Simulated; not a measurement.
Reaction (ligand exchange at the Al–C bond): `[CH3][AlH][CH2][GeH3]` + `NC[SiH3]` → `[CH3][AlH][NH]C[SiH3]` + `[CH3][GeH3]`

Program: an electronic-structure code. Geometries: PBE0-D4/def2-TZVP. ΔE: electronic, gas phase. CBS: MP2 limit from def2 TZ/QZ plus the TZ coupled-cluster correction, frozen cores. Functionals use def2-TZVPP. B3LYP here is the variant with VWN-RPA as its local correlation; programs differ in this. For Ge outer-core shells are correlated without core-valence functions, which leaves a few kJ/mol of doubt a bond. Scalar relativity is left out up to krypton. One conformer a species, not always the lowest.

```
             level  ΔE (kJ/mol)  difference from CCSD(T)/CBS
            PBE-D4        -89.6                          0.1
         r2SCAN-D4        -93.2                         -3.5
           ωB97X-V        -90.7                         -1.0
            B2PLYP        -95.9                         -6.2
            r2SCAN        -93.1                         -3.4
              PBE0        -87.4                          2.3
             B3LYP        -96.0                         -6.3
     HF/def2-TZVPP        -93.2                         -3.5
SCS-MP2/def2-TZVPP        -94.4                         -4.7
   CCSD/def2-TZVPP        -91.9                         -2.2
CCSD(T)/def2-TZVPP        -92.0                         -2.3
     HF/def2-QZVPP        -93.7                         -4.0
    MP2/def2-QZVPP        -92.1                         -2.4
      HF/CBS(def2)        -93.7                         -4.0
     MP2/CBS(def2)        -91.0                         -1.3
    CCSD/CBS(def2)        -89.7                          0.0
       CCSD(T)/CBS        -89.7                            0
```

Largest T1 diagnostic among the species: 0.012.

CCSD(T)/CBS has its own doubt, a few kJ/mol and more with outer-core shells, so smaller differences from it don't rank the levels.

Wall times of runs on species here (8 to 15 atoms): PBE-D4/def2-TZVPP single point (4 runs), 1.9 to 3.3 s each; PBE0-D4/def2-TZVPP single point (4 runs), 1.9 to 4.4 s each; wB97X-V/def2-TZVPP single point (4 runs), 5.5 to 11 s each; MP2/def2-QZVPP single point (4 runs), 14 to 34 s each; PBE0-D4/def2-TZVP vibrational analysis (3 runs), 81 s to 2.4 min each; CCSD(T)/def2-TZVPP single point (4 runs), 32 s to 4.6 min each. They ran on 2 to 4 threads of various Arm Neoverse and Intel Xeon processors (where recorded). Some hosts were shared, so the times are rough. The program was a development build.
